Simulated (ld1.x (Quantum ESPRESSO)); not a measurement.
**PBE PAW dataset for Os, fully relativistic all-electron reference.**

The input file (ld1.x (Quantum ESPRESSO) 7.5):

```
&input
   title='Os', zed=76., rel=2, dft='PBE', iswitch=3,
   config='[Xe] 4f14 5d7 6s1 6p0', rel_dist='average',
   nld=5, rlderiv=1.95, eminld=-9.0, emaxld=5.0, deld=0.04
 /
 &inputp
   pseudotype=3, lpaw=.true., tm=.true., lloc=-2, rcloc=1.70,
   nlcc=.true., new_core_ps=.true., rcore=0.80,
   which_augfun='BESSEL', rmatch_augfun=1.15,
   file_pseudopw='Os.UPF', file_wfcaegen='ae.wfc', file_wfcncgen='nc.wfc', file_beta='beta', file_chi='chi', file_wfcusgen='us.wfc'
 /
6
5S  1  0   2.00   0.00  1.30  1.35  0.0
6S  2  0   1.00   0.00  1.30  1.35  0.0
5P  2  1   6.00   0.00  1.55  1.60  0.0
6P  3  1   0.00   0.00  1.55  1.60  0.0
5D  3  2   7.00   0.00  1.55  1.80  0.0
5D  3  2   0.00   0.80  1.55  1.80  0.0
 &test
   configts(1)='5s2 5p6 5d7 6s1 6p0'
 /
```

Command:

```bash
ld1.x < Os.in > Os.out
```

Output (shortened: banner, matrices, multipoles, cross overlaps and the repeated all-electron block are left out):

```
[... start of the log left out ...]
     Speed at rcutus      0.508 a.u.,  v/c =  0.003708,  (v/c)^2 = -0.00001375

     Wfc 5P LC norm =  0.99965700 SC norm =  0.00034143 missing  0.00000158
     Speed at rcutus      0.271 a.u.,  v/c =  0.001976,  (v/c)^2 =  0.00000390

     Wfc 6P LC norm =  0.99997883 SC norm =  0.00001984 missing  0.00000133
     Speed at rcutus      0.238 a.u.,  v/c =  0.001739,  (v/c)^2 =  0.00000302

     Wfc 6P LC norm =  0.99998468 SC norm =  0.00001242 missing  0.00000290
     Speed at rcutus      0.086 a.u.,  v/c =  0.000627,  (v/c)^2 =  0.00000039

     Wfc 5D LC norm =  0.99984313 SC norm =  0.00015678 missing  0.00000009
     Speed at rcutus      1.016 a.u.,  v/c =  0.007411,  (v/c)^2 =  0.00005492

     Wfc 5D LC norm =  0.99985734 SC norm =  0.00013310 missing  0.00000955
     Speed at rcutus      1.032 a.u.,  v/c =  0.007530,  (v/c)^2 =  0.00005670
      Wfc-us  5S rcutus= 1.342  Estimated cut-off energy=    29.14 Ry
      Wfc-us  6S rcutus= 1.342  Estimated cut-off energy=    52.74 Ry
      Wfc-us  5P rcutus= 1.599  Estimated cut-off energy=    33.05 Ry
      Wfc-us  5P rcutus= 1.599  Estimated cut-off energy=    32.42 Ry
      Wfc-us  6P rcutus= 1.599  Estimated cut-off energy=    59.01 Ry
      Wfc-us  6P rcutus= 1.599  Estimated cut-off energy=    53.11 Ry
      Wfc-us  5D rcutus= 1.812  Estimated cut-off energy=    34.86 Ry
      Wfc-us  5D rcutus= 1.812  Estimated cut-off energy=    34.70 Ry
      Wfc-us  5D rcutus= 1.812  Estimated cut-off energy=    39.85 Ry
      Wfc-us  5D rcutus= 1.812  Estimated cut-off energy=    38.84 Ry

     Required augmentation: BESSEL   radius:    1.150000
     Suggested rho cutoff for augmentation:  74.40 Ry

 %%%%%%%%%%%%%%%%%%%%%%%%%%%%%%%%%%%%%%%%%%%%%%%%%%%%%%%%%%%%%%%%%%%%%%%%%%%%%%
     Error in routine new_paw_hamiltonian (1):
     negative rho
 %%%%%%%%%%%%%%%%%%%%%%%%%%%%%%%%%%%%%%%%%%%%%%%%%%%%%%%%%%%%%%%%%%%%%%%%%%%%%%

     stopping ...
```

The run stopped because the spherical valence density built from the smooth waves and the augmentation charge turned negative at some radius.

The run took about 0.22 s on one core of a shared server CPU.
